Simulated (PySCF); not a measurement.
**Structure from 2D NMR**

Compound of formula C4H7NO2Si. Correlations simulated from computed shifts and the bond graph:

HSQC (one-bond C–H):
```tsv
δH	δC
3.89	37.3
```

HMBC (two and three bonds, from the bond graph):
```tsv
δH	δC
4.69	37.3
3.89	98.5, 81.8
```

Carbons without hydrogens: δ 157.9, 98.5, 81.8.

All values are calculated (PySCF 2.14.0 with density-fitted response routines): geometry: GFN2-xTB, shielding tensors at PBE0/pcSseg-1 (GIAO). Averaged over atoms made equivalent by symmetry, fast rotation or ring inversion, gas phase, relativity neglected, a single conformation.

δ = σ(ref) − σ, references computed at the same level: TMS for ¹H, ¹³C.

Exchangeable hydrogens are left out of these lists.

Work out the connectivity.

Answers

SMILES O=C(O)C#CCN[SiH3].

Structure with atom numbers: `[O:1]=[C:2]([OH:3])[C:4]#[C:5][CH2:6][NH:7][SiH3:8]`. Hydrogens are named by the atom that carries them.

1. δC 157.9 is C2, a carboxylic acid carbon.
2. δC 98.5 is C5, an alkyne carbon.
3. δC 81.8 is C4, an alkyne carbon.
4. δC 37.3 is C6, a propargylic sp3 CH2 bonded to N (δH 3.89).
5. HMBC from δH 3.89 reaches the proton-free carbons C5, C4.

The shifts were computed for this structure.

OH and NH positions are those of a molecule without intermolecular hydrogen bonds; in solution they move with solvent, concentration and temperature, and exchange usually removes their couplings. Shifts are as computed. Against solution values, carbons near 30 ppm lie about +3 ppm off and those near 130 ppm about +5 ppm. Of 1309 compounds with measured shifts, 239 miss one by over three times the rms of a fit or turn the order of signals round; such compounds aren't used in these exercises. The C=O carbon of an acid or of an amide with N–H lies up to 10 ppm further downfield in solution, through hydrogen bonding that the calculation lacks.

The PBE0/pcSseg-1 NMR shielding run behind this (15 atoms in its input) took 59 s of wall time on one thread of Arm Neoverse N1, with a peak memory of 0.77 GiB. The host was shared, so the time is rough.
